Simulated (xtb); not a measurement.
Al(H)(NCO)(OMe) (C2H4AlNO2), SMILES C[O][AlH][N]=C=O. All values are semi-empirical tight-binding results from xtb (GFN2-xTB unless named), good for trends rather than for accurate numbers. Geometry: GFN2-xTB. The structure was generated by enumeration; whether it is a known compound was not checked. One conformer was computed; it need not be the lowest.

Optimised geometry:

```xyz
10

Al    -0.8304    -0.4193     0.1774
H     -2.2053    -0.5302     0.7714
N      0.0985     1.0812     0.5037
C      0.6256     2.1160     0.7846
O      1.1399     3.1153     1.0535
O     -0.2876    -1.6777    -0.7220
C      0.1545    -2.7686    -1.4842
H     -0.0026    -2.5675    -2.5460
H      1.2180    -2.9411    -1.3079
H     -0.4038    -3.6643    -1.2045
```

A frequency run showed that this geometry is not a minimum.

For metal compounds this method's bond lengths and energies can be far off.

Q: Estimate the properties. (An estimate is asked for; the answer gives what the named calculation found.)

A: 
```yaml
orbital_gap: 5.28 eV
```

Computed atomic charges and the Wiberg bond orders between heavy atoms:
charges (e) Al1 0.38, H2 -0.07, N3 -0.26, C4 0.34, O5 -0.27, O6 -0.31, C7 0.04, H8 0.05, H9 0.05, H10 0.05. Bond orders Al1–N3 1.08, N3–C4 1.96, N3–O5 0.34, C4–O5 1.91, Al1–O6 1.42, O6–C7 0.96.
